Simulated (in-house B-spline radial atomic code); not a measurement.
A radial electron density 4πr²n(r) was computed for an atom or ion in its tabulated ground configuration with an all-electron radial atomic-structure program (B-spline basis); method: Dirac-Hartree-Fock, average of configuration. Columns: r (bohr), 4πr²n(r) (electrons per bohr), bar.

```
0.000472    4.109 #
0.000588    5.762 ##
0.000732    8.021 ##
0.000912    11.11 ###
 0.00114    15.32 ####
 0.00142    20.84 ######
 0.00176    27.82 ########
  0.0022    37.02 ###########
 0.00274    48.18 ##############
 0.00341    61.31 ##################
 0.00425    76.06 ######################
  0.0053    91.32 ##########################
  0.0066    105.2 ##############################
 0.00822    115.6 #################################
  0.0102    120.3 ##################################
  0.0128    118.6 ##################################
  0.0159    112.4 ################################
  0.0198    106.8 ###############################
  0.0247    108.8 ###############################
  0.0308    122.3 ###################################
  0.0383    141.8 #########################################
  0.0478    153.8 ############################################
  0.0595    147.1 ##########################################
  0.0741    128.8 #####################################
  0.0924    122.3 ###################################
   0.115    136.5 #######################################
   0.143    144.7 #########################################
   0.179    119.9 ##################################
   0.223    87.11 #########################
   0.277    85.11 ########################
   0.345    97.57 ############################
    0.43    84.42 ########################
   0.536    52.16 ###############
   0.668    31.47 #########
   0.832    25.58 #######
    1.04    20.85 ######
    1.29    13.57 ####
    1.61    6.875 ##
    2.01    2.871 #
     2.5    1.012 
    3.11   0.2757 
    3.88  0.04936 
    4.83 0.005054 
    6.02 0.0002346 
     7.5 4.029e-06
```

**Question.** Which atom or ion is it?
A. Hg3+
B. Pb3+
C. Pb2+
D. At4+

**Answer.** B. The area under the curve, ∫4πr²n dr = ∫r·4πr²n d(ln r) on this logarithmic grid, is 79 electrons, which only this option has. The configuration is [Xe] 4f14 5d10 6s1.

Cost: a run of the calculation behind this took 1.4 s of wall time on one thread (processor not recorded).
